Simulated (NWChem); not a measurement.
System: AlNH$_{6}$; SMILES of its parts N.[AlH3]

NWChem printed, in part:

```
             Northwest Computational Chemistry Package (NWChem) 7.3.0
             --------------------------------------------------------

                             Geometry "geometry" -> ""
                             -------------------------

 Output coordinates in angstroms (scale by  1.889725989 to convert to a.u.)

  No.       Tag          Charge          X              Y              Z
 ---- ---------------- ---------- -------------- -------------- --------------
    1 Al                  13.0000    -0.64220338    -0.11742885     0.47348800
    2 H                    1.0000     0.10662662    -0.77380485     1.68758800
    3 H                    1.0000    -1.08923438     1.38247315     0.60020900
    4 H                    1.0000    -1.45048538    -1.05356985    -0.49395900
    5 N                    7.0000     0.99232662     0.18147115    -0.73168300
    6 H                    1.0000     0.71693162     0.61683115    -1.60918100
    7 H                    1.0000     1.44854762    -0.70312685    -0.94412300
    8 H                    1.0000     1.66997162     0.78747415    -0.27409700

 Effective nuclear repulsion energy (a.u.)      62.5897415427

                                Z-matrix (autoz)
                                --------

 Units are Angstrom for bonds and degrees for angles

      Type          Name      I     J     K     L     M      Value
      ----------- --------  ----- ----- ----- ----- ----- ----------
    1 Stretch                  1     2                       1.57023
    2 Stretch                  1     3                       1.57022
    3 Stretch                  1     4                       1.57023
    4 Stretch                  1     5                       2.05267
    5 Stretch                  5     6                       1.01754
    6 Stretch                  5     7                       1.01773
    7 Stretch                  5     8                       1.01776
    8 Bend                     1     5     6               110.67741
    9 Bend                     1     5     7               110.66751
   10 Bend                     1     5     8               110.66613
   11 Bend                     2     1     3               118.20720
   12 Bend                     2     1     4               118.20660
   13 Bend                     2     1     5                97.76358
   14 Bend                     3     1     4               118.20683
   15 Bend                     3     1     5                97.75789
   16 Bend                     4     1     5                97.75693
   17 Bend                     6     5     7               108.25215
   18 Bend                     6     5     8               108.25042
   19 Bend                     7     5     8               108.23522
   20 Torsion                  2     1     5     6        -179.97912
   21 Torsion                  2     1     5     7          60.01034
   22 Torsion                  2     1     5     8         -59.97163
   23 Torsion                  3     1     5     6         -59.97818
   24 Torsion                  3     1     5     7        -179.98873
   25 Torsion                  3     1     5     8          60.02930
   26 Torsion                  4     1     5     6          60.02080
   27 Torsion                  4     1     5     7         -59.98975
   28 Torsion                  4     1     5     8        -179.97172

  pbe96 is a nonlocal functional; adding pw91lda local functional.

                           NWChem Geometry Optimization
                           ----------------------------

 maximum gradient threshold         (gmax) =   0.000450
 rms gradient threshold             (grms) =   0.000300
 maximum cartesian step threshold   (xmax) =   0.001800
 rms cartesian step threshold       (xrms) =   0.001200
 fixed trust radius                (trust) =   0.300000
 source of zmatrix                         =   autoz

          -------------------
          Energy Minimization
          -------------------

 Using diagonal initial Hessian
 Scaling for Hessian diagonals: bonds = 1.00  angles = 0.25  torsions = 0.10

          --------
          Step   0

                                 NWChem DFT Module
                                 -----------------

 Summary of "ao basis" -> "ao basis" (spherical)
 ------------------------------------------------------------------------------
       Tag                 Description            Shells   Functions and Types
 ---------------- ------------------------------  ------  ---------------------
 Al                          6-31g*                  8       18   4s3p1d
 H                           6-31g*                  2        2   2s
 N                           6-31g*                  6       14   3s2p1d

            General Information
            -------------------
          SCF calculation type: DFT
          Wavefunction type:  closed shell.
          No. of atoms     :     8
          No. of electrons :    26
           Alpha electrons :    13
            Beta electrons :    13
          Charge           :     0
          Spin multiplicity:     1
          Use of symmetry is: off; symmetry adaption is: off
          Maximum number of iterations: 150
          AO basis - number of functions:    44
                     number of shells:    26
          Convergence on energy requested:  1.00D-06
          Convergence on density requested:  1.00D-05
          Convergence on gradient requested:  5.00D-04

              XC Information
              --------------
          PerdewBurkeErnzerhof Exchange Functional  1.000
            Perdew 1991 LDA Correlation Functional  1.000 local
           PerdewBurkeErnz. Correlation Functional  1.000 non-local

             Grid Information
             ----------------
          Grid used for XC integration:  medium
          Radial quadrature: Mura-Knowles
          Angular quadrature: Lebedev.
          Tag              B.-S. Rad. Rad. Pts. Rad. Cut. Ang. Pts.
          ---              ---------- --------- --------- ---------
          Al                  1.25       88           8.0       590
          H                   0.35       45          10.0       434
          N                   0.65       49           8.0       434
          Grid pruning is: on
          Number of quadrature shells:   407
          Spatial weights used:  Erf1

      Superposition of Atomic Density Guess
      -------------------------------------

 Sum of atomic energies:        -299.14178418

      Non-variational initial energy
      ------------------------------

 Total energy =    -299.885561
 1-e energy   =    -537.080575
 2-e energy   =     174.605273
 HOMO         =      -0.358611
 LUMO         =       0.030137

   convergence    iter        energy       DeltaE   RMS-Dens  Diis-err
 ---------------- ----- ----------------- --------- --------- ---------
 d= 0,ls=0.0,diis     1   -300.5201468475 -3.63D+02  1.07D-02  1.97D-01
 d= 0,ls=0.0,diis     2   -300.5410220467 -2.09D-02  3.04D-03  2.44D-02
 d= 0,ls=0.0,diis     3   -300.5421459879 -1.12D-03  1.62D-03  1.62D-02
 d= 0,ls=0.0,diis     4   -300.5438106588 -1.66D-03  3.48D-04  6.36D-04
 d= 0,ls=0.0,diis     5   -300.5438865715 -7.59D-05  5.72D-05  2.34D-06
 d= 0,ls=0.0,diis     6   -300.5438870373 -4.66D-07  1.32D-05  1.82D-07
 d= 0,ls=0.0,diis     7   -300.5438870757 -3.84D-08  8.03D-07  8.05D-10

         Total DFT energy =     -300.543887075693
      One electron energy =     -539.352217035058
           Coulomb energy =      203.787528224758
    Exchange-Corr. energy =      -27.568939808065
 Nuclear repulsion energy =       62.589741542672

 Numeric. integr. density =       26.000007051841

                       DFT Final Molecular Orbital Analysis
                       ------------------------------------

[...]

      ----------------------
      Optimization converged
      ----------------------

  Step       Energy      Delta E   Gmax     Grms     Xrms     Xmax
  ---- ---------------- -------- -------- -------- -------- --------
@    4    -300.54633955 -1.5D-06  0.00044  0.00009  0.00043  0.00094
                                     ok       ok       ok       ok

                                Z-matrix (autoz)
                                --------

 Units are Angstrom for bonds and degrees for angles

      Type          Name      I     J     K     L     M      Value     Gradient
      ----------- --------  ----- ----- ----- ----- ----- ---------- ----------
    1 Stretch                  1     2                       1.61965    0.00012
    2 Stretch                  1     3                       1.61965    0.00012
    3 Stretch                  1     4                       1.61965    0.00012
    4 Stretch                  1     5                       2.08906   -0.00044
    5 Stretch                  5     6                       1.02759    0.00004
    6 Stretch                  5     7                       1.02759    0.00004
    7 Stretch                  5     8                       1.02759    0.00004
    8 Bend                     1     5     6               111.37604    0.00002
    9 Bend                     1     5     7               111.37411    0.00002
   10 Bend                     1     5     8               111.37637    0.00002
   11 Bend                     2     1     3               117.54023    0.00001
   12 Bend                     2     1     4               117.54022    0.00001
   13 Bend                     2     1     5                99.11245   -0.00002
   14 Bend                     3     1     4               117.54059    0.00001
   15 Bend                     3     1     5                99.11450   -0.00002
   16 Bend                     4     1     5                99.11189   -0.00002
   17 Bend                     6     5     7               107.50193   -0.00002
   18 Bend                     6     5     8               107.50176   -0.00002
   19 Bend                     7     5     8               107.50118   -0.00002
   20 Torsion                  2     1     5     6        -179.98453    0.00000
   21 Torsion                  2     1     5     7          60.01566   -0.00000
   22 Torsion                  2     1     5     8         -59.98341    0.00000
   23 Torsion                  3     1     5     6         -59.98436    0.00000
   24 Torsion                  3     1     5     7        -179.98416   -0.00000
   25 Torsion                  3     1     5     8          60.01676    0.00000
   26 Torsion                  4     1     5     6          60.01603    0.00000
   27 Torsion                  4     1     5     7         -59.98377   -0.00000
   28 Torsion                  4     1     5     8        -179.98285    0.00000

                         Geometry "geometry" -> "geometry"
                         ---------------------------------

 Output coordinates in angstroms (scale by  1.889725989 to convert to a.u.)

  No.       Tag          Charge          X              Y              Z
 ---- ---------------- ---------- -------------- -------------- --------------
    1 Al                  13.0000    -0.64797437    -0.11847320     0.47772818
    2 H                    1.0000     0.09099614    -0.79878733     1.74830519
    3 H                    1.0000    -1.13822091     1.41759864     0.63070309
    4 H                    1.0000    -1.50952144    -1.08629987    -0.49402773
    5 N                    7.0000     1.01560873     0.18567965    -0.74870669
    6 H                    1.0000     0.74951083     0.62517042    -1.63864268
    7 H                    1.0000     1.48478563    -0.70131099    -0.97019411
    8 H                    1.0000     1.70729631     0.79674190    -0.29692324

 Effective nuclear repulsion energy (a.u.)      61.3260785622

                Final and change from initial internal coordinates
                --------------------------------------------------

                                Z-matrix (autoz)
                                --------

 Units are Angstrom for bonds and degrees for angles

      Type          Name      I     J     K     L     M      Value       Change
      ----------- --------  ----- ----- ----- ----- ----- ---------- ----------
    1 Stretch                  1     2                       1.61965    0.04942
    2 Stretch                  1     3                       1.61965    0.04942
    3 Stretch                  1     4                       1.61965    0.04941
    4 Stretch                  1     5                       2.08906    0.03638
    5 Stretch                  5     6                       1.02759    0.01005
    6 Stretch                  5     7                       1.02759    0.00985
    7 Stretch                  5     8                       1.02759    0.00983
    8 Bend                     1     5     6               111.37604    0.69863
    9 Bend                     1     5     7               111.37411    0.70660
   10 Bend                     1     5     8               111.37637    0.71025
   11 Bend                     2     1     3               117.54023   -0.66697
   12 Bend                     2     1     4               117.54022   -0.66638
   13 Bend                     2     1     5                99.11245    1.34886
   14 Bend                     3     1     4               117.54059   -0.66624
   15 Bend                     3     1     5                99.11450    1.35660
   16 Bend                     4     1     5                99.11189    1.35496
   17 Bend                     6     5     7               107.50193   -0.75022
   18 Bend                     6     5     8               107.50176   -0.74866
   19 Bend                     7     5     8               107.50118   -0.73404
   20 Torsion                  2     1     5     6        -179.98453   -0.00542
   21 Torsion                  2     1     5     7          60.01566    0.00533
   22 Torsion                  2     1     5     8         -59.98341   -0.01178
   23 Torsion                  3     1     5     6         -59.98436   -0.00618
   24 Torsion                  3     1     5     7        -179.98416    0.00457
   25 Torsion                  3     1     5     8          60.01676   -0.01254
   26 Torsion                  4     1     5     6          60.01603   -0.00477
   27 Torsion                  4     1     5     7         -59.98377    0.00598
   28 Torsion                  4     1     5     8        -179.98285   -0.01113

 ==============================================================================
                                internuclear distances
 ------------------------------------------------------------------------------
       center one      |      center two      | atomic units |  angstroms
 ------------------------------------------------------------------------------
    2 H                |   1 Al               |     3.06070  |     1.61965
    3 H                |   1 Al               |     3.06069  |     1.61965
    4 H                |   1 Al               |     3.06069  |     1.61965
    5 N                |   1 Al               |     3.94775  |     2.08906
    6 H                |   5 N                |     1.94187  |     1.02759
    7 H                |   5 N                |     1.94186  |     1.02759
    8 H                |   5 N                |     1.94186  |     1.02759
 ------------------------------------------------------------------------------
                         number of included internuclear distances:          7
 ==============================================================================
```

Level: PBE/6-31G* (spherical d). 

Problem. Which NWChem input produces such a log?

Solution. Several could match; the one computed here: the input that was run:
```
start job
memory heap 200 mb stack 900 mb global 1100 mb
geometry units angstroms noautosym
  Al    -0.599391    -0.109582     0.441881
  H      0.149439    -0.765958     1.655981
  H     -1.046422     1.390320     0.568602
  H     -1.407673    -1.045723    -0.525566
  N      1.035139     0.189318    -0.763290
  H      0.759744     0.624678    -1.640788
  H      1.491360    -0.695280    -0.975730
  H      1.712784     0.795321    -0.305704
end
basis spherical
  Al library 6-31g*
  H library 6-31g*
  N library 6-31g*
end
dft
  xc xpbe96 cpbe96
  iterations 150
end
driver
  maxiter 150
end
task dft optimize
```
